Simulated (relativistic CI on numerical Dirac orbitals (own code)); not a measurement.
Sensitivity of the levels of Fl¹⁶⁺ to α and to the nuclear radius

Method of calculation: Dirac-Coulomb-Breit CI, orbitals from a KLI potential per configuration, derivatives by finite differences, unscaled Slater integrals, QED left out (own radial code, finite nucleus).

Configurations in the expansion (outside the closed core [Xe] 4f14 5d10): 5f12.6s2.6p6, 5f14.6s2.6p4, 5f13.6s2.6p5, 5f14.6p6, 5f13.6s.6p6, 5f14.6s.6p5, 5f13.6s2.6p4.6d, 5f13.6s.6p5.6d. Levels of other configurations are missing.

With x = (α/α₀)² − 1 an excitation energy changes as ω = ω₀ + qx; K = 2q/ω₀ is the relative enhancement. Terms are leading LS components, so labels can repeat. The field-shift factor is F = δν/δ⟨r²⟩ for the transition from the lowest level.

Lowest level 5f14.6s2.6p4 3P_2.

| Level | ω₀ (cm⁻¹) | q (cm⁻¹) | K | F (GHz/fm²) |
| --- | --- | --- | --- | --- |
| 5f14.6s2.6p4 1S_0 | 31345 | 5090 | 0.325 | -30.1 |
| 5f13.6s2.6p5 3F_4 | 397324 | -280900 | -1.41 | 255 |
| 5f13.6s2.6p5 1F_3 | 398396 | -281500 | -1.41 | 252 |
| 5f13.6s2.6p5 3G_5 | 402977 | -283500 | -1.41 | 256 |
| 5f13.6s2.6p5 1D_2 | 419322 | -262700 | -1.25 | 221 |
| 5f13.6s2.6p5 3F_3 | 453530 | -232500 | -1.03 | 296 |
| 5f13.6s2.6p5 3F_2 | 462145 | -216800 | -0.938 | 266 |
| 5f13.6s2.6p5 3G_4 | 471301 | -231700 | -0.983 | 298 |
| 5f13.6s2.6p5 3D_1 | 474386 | -229100 | -0.966 | 294 |
| 5f14.6s2.6p4 3P_1 | 517894 | 1.017e+06 | 3.93 | -2380 |
| 5f14.6s2.6p4 1D_2 | 534808 | 979900 | 3.66 | -2300 |
| 5f12.6s2.6p6 3H_6 | 821413 | -577900 | -1.41 | 573 |
| 5f12.6s2.6p6 3F_4 | 827808 | -577900 | -1.4 | 571 |

At this charge transitions that keep the count of f electrons are usually good to a few per cent. Levels that differ in their count of f electrons can be misplaced by several ten thousand cm⁻¹, since the correlation energy of f electrons is missing or only estimated; rates across such gaps can be off by orders of magnitude.
